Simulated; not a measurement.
Results of a calculation; reference values are marked as such.
All-electron atom: Bk1.25+ in [Rn] 5f(up 4.5, down 4.5) 7s(up 0.75, down 0) (fractional occupations, a model configuration). Code: a radial shooting solver on a logarithmic mesh with Libxc functionals. Model: scalar-relativistic Kohn-Sham, r2SCAN, spin-polarised, spherical densities, finite nucleus; meta-GGA in the generalised Kohn-Sham scheme; Fermi nuclear charge, rms radius 5.82 fm (estimated from 0.836 A^(1/3) + 0.57 fm). Some entries of the table are withheld. Estimate them.

orbital  occ.  eigenvalue (eV)  r(max) (bohr)  <1/r> (bohr^-1)
1s up       1        -132210.2       0.007358            135.3
1s down     1        -132210.2       0.007358            135.3
2s up       1        -25279.89        0.04442            31.95
2s down     1        -25279.89        0.04442            31.95
2p up       3        -20596.42        0.03857            25.86
2p down     3        -20596.41        0.03857            25.86
3s down     1        -6512.098         0.1261            11.73
3s up       1        -6512.096         0.1261            11.73
3p down     3        -5224.040         0.1302            10.03
3p up       3        -5224.039         0.1302            10.03
3d down     5        -4191.945         0.1069            9.234
3d up       5        -4191.945         0.1069            9.234
4s up       1        -1724.189         0.2802            5.128
4s down     1        -1724.182         0.2802            5.128
4p up       3        -1303.060         0.3018            4.454
4p down     3        -1303.051         0.3018            4.454
4d up       5        -908.1256         0.3045            4.018
4d down     5        -908.1164         0.3045            4.018
4f up       7        -501.8245         0.2624            3.676
4f down     7        -501.8183         0.2624            3.676
5s up       1        -398.0512         0.5756            2.341
5s down     1        -398.0505         0.5756            2.341
5p down     3        -265.1977         0.6412            2.007
5p up       3        -265.1950         0.6412            2.007
5d up       5        -132.0569         0.7170            1.682
5d down     5        -132.0519         0.7170            1.682
6s down     1         -63.8960            (1)           0.9912
6s up       1         -63.8941            (2)           0.9915
6p up       3         -32.9093          1.472           0.7684
6p down     3         -32.8583          1.471           0.7715
5f up     4.5         -11.7828         0.8957            1.099
5f down   4.5         -11.7203         0.8953            1.103
7s up    0.75              (3)          3.185           0.3455
7s down     0              (4)          3.156           0.3492

Answer. 
(1) 6s down r(max) (bohr): 1.217
(2) 6s up r(max) (bohr): 1.217
(3) 7s up eigenvalue (eV): -10.9019
(4) 7s down eigenvalue (eV): -9.5882

Run time: the calculation behind this needed 0.32 s of wall time on one thread (processor not recorded).
